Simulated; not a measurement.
Values are calculated unless marked as measured or tabulated.
Bk36+, 61 electrons, occupied as [Kr] 4d10 4f(5/2: 6, 7/2: 8) 5s1 (the NIST ground configuration). Code: a radial shooting solver on a logarithmic mesh with Libxc functionals. Model: Dirac Kohn-Sham, PBE, spin-unpolarised, spherical densities, finite nucleus; Fermi nuclear charge, rms radius 5.82 fm (estimated from 0.836 A^(1/3) + 0.57 fm).

Unscreened Slater integrals over Kohn-Sham orbitals (eV). Large and small components are both included.

integral,value
"F0(5s1/2,5s1/2)",44.328
"F0(5s1/2,4f7/2)",52.947
"G3(5s1/2,4f7/2)",6.1799
"F0(5s1/2,4f5/2)",53.113
"G3(5s1/2,4f5/2)",6.0412
"F0(5s1/2,4d5/2)",52.466
"G2(5s1/2,4d5/2)",6.6226
"F0(4f7/2,4f7/2)",79.432
"F2(4f7/2,4f7/2)",41.763
"F4(4f7/2,4f7/2)",27.169
"F6(4f7/2,4f7/2)",19.849
"F0(4f7/2,4f5/2)",80.021
"F2(4f7/2,4f5/2)",41.988
"F4(4f7/2,4f5/2)",27.296
"G2(4f7/2,4f5/2)",41.515
"G4(4f7/2,4f5/2)",27.002
"G6(4f7/2,4f5/2)",19.726
"F0(4f7/2,4d5/2)",76.470
"F2(4f7/2,4d5/2)",38.089
"F4(4f7/2,4d5/2)",24.710
"G1(4f7/2,4d5/2)",40.203
"G3(4f7/2,4d5/2)",27.289
"G5(4f7/2,4d5/2)",19.910
"F0(4f5/2,4f5/2)",80.628
"F2(4f5/2,4f5/2)",42.237
"F4(4f5/2,4f5/2)",27.442
"F0(4f5/2,4d5/2)",76.979
"F2(4f5/2,4d5/2)",38.108
"F4(4f5/2,4d5/2)",24.648
"G1(4f5/2,4d5/2)",39.745
"G3(4f5/2,4d5/2)",26.996
"G5(4f5/2,4d5/2)",19.701
"F0(4d5/2,4d5/2)",74.965
"F2(4d5/2,4d5/2)",38.204
"F4(4d5/2,4d5/2)",25.875

Timing: the calculation behind this took 0.13 s (wall time) on one thread (processor not recorded).
